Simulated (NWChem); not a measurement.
|  | SMILES | formula | geometry optimised at |
|---|---|---|---|
| A | [Br][Cr](=[S])([F])=[O] | CrSOBrF | B3LYP/6-31G* (spherical d) |
| B | C=CC#C[SiH3] | C4H6Si | PBE0/def2-SVP |
| C | Cl[Si]F | SiClF, singlet | PBE-D3(BJ)/def2-SVP |
| D | COB[SeH] | CH5BOSe | PBE-D3(BJ)/def2-SVP |

Problem. Rank by dipole moment, lowest first, as NWChem gives it at LC-BLYP (range parameter 0.33 per bohr)/6-31G*. Flexible species stand in one conformer each, which need not be the lowest.

Solution. A (0.71 D), B (1.08 D), C (1.53 D), D (2.53 D)
